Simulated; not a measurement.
One composition, many first guesses: [W(O)2(OH)2]+. Multiplicity 2 throughout.

Atoms are numbered as in this geometry, which each start damages in one way:

```xyz
7

W      0.4353     0.0050     0.0572
O      1.5500     0.8015    -0.9410
O      1.2330    -0.7968     1.3199
O     -0.5184    -1.2384    -0.9539
H     -0.7679    -1.9789    -1.5238
O     -0.7614     1.2403     0.7750
H     -1.1707     1.9672     1.2667
```
Charge +1, spin multiplicity 2.

Level of theory: B3LYP (VWN5)/def2-TZVP with def2 ECPs, unrestricted as run.

```csv
,start,first stationary point,final structure,point group,ΔE (kcal/mol)
A,bond O4-H5 stretched by 1.4 A,minimum,same bonds,Cs,0.0
B,bond W1-O4 stretched by 1.4 A,minimum,same bonds,Cs,0.0
C,all coordinates scaled by 0.88,minimum,same bonds,Cs,0.0
D,all coordinates scaled by 1.25,minimum,same bonds,Cs,0.0
E,positions of W1 and O2 exchanged,minimum,"formed O–O (bonds: 2 H–O, 1 O–O, 4 O–W)",C2v,47.6
```

ΔE is the electronic energy of the final structure above the lowest one found. Bonds are judged by distance (1.2 times the sum of covalent radii, 1.32 for bridging hydrogen, 1.5 where pieces are held stiffly; atoms across a flat four-ring of two O, N, S or halogen bridges, and doubly bridged s-block atoms, are not joined). A few starts can't show that the lowest structure is among them.
Spin–orbit coupling is left out, which matters for heavy atoms. The multiplicity was held at 2; other spin states were not compared, and one may lie lower.
